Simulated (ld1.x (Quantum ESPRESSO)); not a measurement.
PBEsol ultrasoft dataset for Cd (Z = 48), scalar-relativistic all-electron reference.

Input for ld1.x (Quantum ESPRESSO) 7.5:

```
&input
   title='Cd', zed=48., rel=1, dft='PBESOL', iswitch=3,
   config='[Kr] 4d10 5s2 5p0',
   nld=3, rlderiv=2.25, eminld=-7.0, emaxld=5.0, deld=0.02
 /
 &inputp
   pseudotype=3, tm=.true., lloc=-2, rcloc=1.15,
   nlcc=.false.,
   file_pseudopw='Cd.UPF', file_wfcaegen='ae.wfc', file_wfcncgen='nc.wfc', file_beta='beta', file_chi='chi', file_wfcusgen='us.wfc'
 /
6
5S  1  0   2.00   0.00  1.55  2.05  0.0
5S  1  0   0.00   0.85  1.55  2.05  0.0
4P  2  1   6.00   0.00  1.30  1.40  0.0
5P  3  1   0.00   0.00  1.30  1.40  0.0
4D  3  2  10.00   0.00  1.60  1.95  0.0
4D  3  2   0.00   0.35  1.60  1.95  0.0
 &test
   configts(1)='4p6 4d10 5s2 5p0'
 /
```

Command:

```bash
ld1.x < Cd.in > Cd.out
```

The program printed (shortened: banner, matrices, multipoles, cross overlaps and the repeated all-electron block are left out):

```
Program LD1 v.7.5
     --------------------------- All-electron run ----------------------------

     Cd
     scalar relativistic calculation

     atomic number is 48.00
     dft =PBESOL   lsd =0 sic =0 latt =0  beta=0.20 tr2=1.0E-14
     Exchange-correlation= PBESOL
                           (   1   4  10   8   0   0   0)
     mesh =1239 r(mesh) =  99.86297 a.u. xmin = -7.00 dx = 0.01250
     1 Ry =  13.60569312 eV, c = 137.03599908

     n l     nl                  e(Ry)          e(Ha)          e(eV)
     1 0     1S 1( 2.00)     -1948.5419      -974.2710    -26511.2638
     2 0     2S 1( 2.00)      -289.3024      -144.6512     -3936.1598
     2 1     2P 1( 6.00)      -259.6343      -129.8172     -3532.5047
     3 0     3S 1( 2.00)       -53.9019       -26.9510      -733.3728
     3 1     3P 1( 6.00)       -44.1715       -22.0857      -600.9833
     4 0     4S 1( 2.00)        -7.7767        -3.8884      -105.8080
     4 1     4P 1( 6.00)        -4.9165        -2.4583       -66.8930
     3 2     3D 1(10.00)       -28.9323       -14.4661      -393.6440
     4 2     4D 1(10.00)        -0.8621        -0.4310       -11.7294
     5 0     5S 1( 2.00)        -0.4189        -0.2095        -5.6996
     5 1     5P 1( 0.00)        -0.0840        -0.0420        -1.1428

     final scf error:  6.7E-15 reached in  29 iterations

     Etot =  -11184.104612 Ry,   -5592.052306 Ha, -152167.495206 eV

     Ekin =   11637.178149 Ry,    5818.589075 Ha,  158331.874715 eV
     Encl =  -27047.275455 Ry,  -13523.637727 Ha, -367996.929648 eV
     Eh   =    4529.329114 Ry,    2264.664557 Ha,   61624.661972 eV
     Exc  =    -303.336420 Ry,    -151.668210 Ha,   -4127.102245 eV

     normalization and overlap integrals

     s(1S/1S) =  1.000000  <r> =   0.0304  <r2> =    0.0013  r(max) =   0.0196
     s(2S/2S) =  1.000000  <r> =   0.1317  <r2> =    0.0204  r(max) =   0.1112
     s(2P/2P) =  1.000000  <r> =   0.1149  <r2> =    0.0161  r(max) =   0.0888
     s(3S/3S) =  1.000000  <r> =   0.3586  <r2> =    0.1470  r(max) =   0.3259
     s(3P/3P) =  1.000000  <r> =   0.3573  <r2> =    0.1482  r(max) =   0.3178
     s(4S/4S) =  1.000000  <r> =   0.8789  <r2> =    0.8756  r(max) =   0.7916
     s(4P/4P) =  1.000000  <r> =   0.9602  <r2> =    1.0571  r(max) =   0.8427
     s(3D/3D) =  1.000000  <r> =   0.3348  <r2> =    0.1334  r(max) =   0.2668
     s(4D/4D) =  1.000000  <r> =   1.2908  <r2> =    2.0377  r(max) =   0.9790
     s(5S/5S) =  1.000000  <r> =   2.8796  <r2> =    9.6109  r(max) =   2.3194
     s(5P/5P) =  1.000000  <r> =   4.5063  <r2> =   24.6582  r(max) =   3.2914

     ------------------------ End of All-electron run ------------------------

     --------------------- Generating US pseudopotential ---------------------

      Generating local potential from pseudized AE potential:
      Matching radius rcloc =   1.1500
      Enforcing V''(0)=0 (lloc=-2)

      Local pseudo, rcloc= 1.137 Estimated cut-off energy=    24.64 Ry

      Wfc   5S  rcut= 1.535  Using Troullier-Martins method
      Wfc-us  5S rcutus= 2.073  Estimated cut-off energy=     9.91 Ry

      Wfc   5S  rcut= 1.535  Using Troullier-Martins method
      Wfc-us  5S rcutus= 2.073  Estimated cut-off energy=    11.64 Ry

      Wfc   4P  rcut= 1.289  Using Troullier-Martins method
      Wfc-us  4P rcutus= 1.389  Estimated cut-off energy=    43.50 Ry

      Wfc   5P  rcut= 1.289  Using Troullier-Martins method
      Wfc-us  5P rcutus= 1.389  Estimated cut-off energy=    77.15 Ry

      Wfc   4D  rcut= 1.614  Using Troullier-Martins method
      Wfc-us  4D rcutus= 1.972  Estimated cut-off energy=    30.53 Ry

      Wfc   4D  rcut= 1.614  Using Troullier-Martins method
      Wfc-us  4D rcutus= 1.972  Estimated cut-off energy=    50.77 Ry

     ------------------- End of pseudopotential generation -------------------

     Computing logarithmic derivative in   2.24806
     Computing logarithmic derivative in   2.24806
     Computing the partial wave expansion
     R is outside the sphere for l=    0 j= 0.00
     R is outside the sphere for l=    0 j= 0.00
     R is outside the sphere for l=    1 j= 0.00
     R is outside the sphere for l=    1 j= 0.00
     R is outside the sphere for l=    2 j= 0.00
     R is outside the sphere for l=    2 j= 0.00

     ---------------------- Testing the pseudopotential ----------------------

     Cd
     scalar relativistic calculation

     atomic number is 48.00   valence charge is 18.00
     dft =PBESOL   lsd =0 sic =0 latt =0  beta=0.20 tr2=1.0E-14
     mesh =1239 r(mesh) =  99.86297 xmin = -7.00 dx = 0.01250

     n l     nl             e AE (Ry)        e PS (Ry)    De AE-PS (Ry)
     2 1     4P   1( 6.00)       -4.91654       -4.91654        0.00000
     3 2     4D   1(10.00)       -0.86209       -0.86209        0.00000
     1 0     5S   1( 2.00)       -0.41891       -0.41891        0.00000
     3 1     5P   1( 0.00)       -0.08400       -0.04781       -0.03619  !

     eps = 3.2E-15  iter =  6

     Etot =  -11184.104612 Ry,   -5592.052306 Ha, -152167.495206 eV
     Etotps =  -256.793862 Ry,    -128.396931 Ha,   -3493.858478 eV

     Ekin =      69.717476 Ry,      34.858738 Ha,     948.554578 eV
     Encl =    -566.693979 Ry,    -283.346990 Ha,   -7710.264373 eV
     Ehrt =     225.632896 Ry,     112.816448 Ha,    3069.891943 eV
     Ecxc =     -25.211088 Ry,     -12.605544 Ha,    -343.014321 eV
     Epseu=      39.760833 Ry,      19.880417 Ha,     540.973695 eV

     ---------------------- End of pseudopotential test ----------------------
```

A Bessel basis up to 400 Ry misses an occupied level by 1.32 Ry, so cutoffs were not judged. Note: ghost state, extra bound levels that the all-electron valence spectrum of the same l lacks: s at -63.1 eV (other channels not judged).

Generation and configuration tests took about 2.7 s on one core of a shared server CPU.
